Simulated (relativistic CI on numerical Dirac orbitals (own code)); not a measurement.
**Slater and spin-orbit integrals, Sg C**

Computed by Dirac-Coulomb-Breit CI, orbitals from a KLI potential per configuration, model QED, unscaled Slater integrals (own radial code, finite nucleus).

Slater integrals F^k, G^k are unscaled and averaged over j, outside the closed core 1s2; ζ comes from projecting the Hamiltonian with its Breit term on Σ l·s of the shell.

- 2s2 2p3: F^2(2p,2p) = 2.1297e+06, ζ(2p) = 4.4603e+07 cm⁻¹; <r>(2p) = 0.04206, <r^2>(2p) = 0.002217 (bohr units).
- 2s 2p4: F^2(2p,2p) = 2.1289e+06, G^1(2s,2p) = 2.4427e+06, ζ(2p) = 4.4596e+07 cm⁻¹; <r>(2s) = 0.04371, <r^2>(2s) = 0.002335, <r>(2p) = 0.04207, <r^2>(2p) = 0.002219 (bohr units).
- 2p5: ζ(2p) = 4.459e+07 cm⁻¹; <r>(2p) = 0.0421, <r^2>(2p) = 0.002222 (bohr units).

Averages of the first 10 configurations, taken without configuration mixing, which lowers the lowest level and can move excited configurations by several eV; other configurations of the list can lie among them:

```csv
Configuration,Parity,States,Average energy above the lowest level (eV)
2s2 2p3,odd,20,8257.4
2s 2p4,even,30,14437.7
2p5,odd,6,20723.0
2s2 2p2 3s,even,30,28444.8
2s2 2p2 3p,odd,90,30258.6
2s2 2p2 3d,even,150,31522.3
2p4 3s,even,30,40835.3
2p4 3p,odd,90,42623.1
2s 2p3 3s,odd,80,34587.4
2p4 3d,even,150,43890.0
```

Timing: the calculation behind this needed 0.78 s of wall time on one thread (processor not recorded).
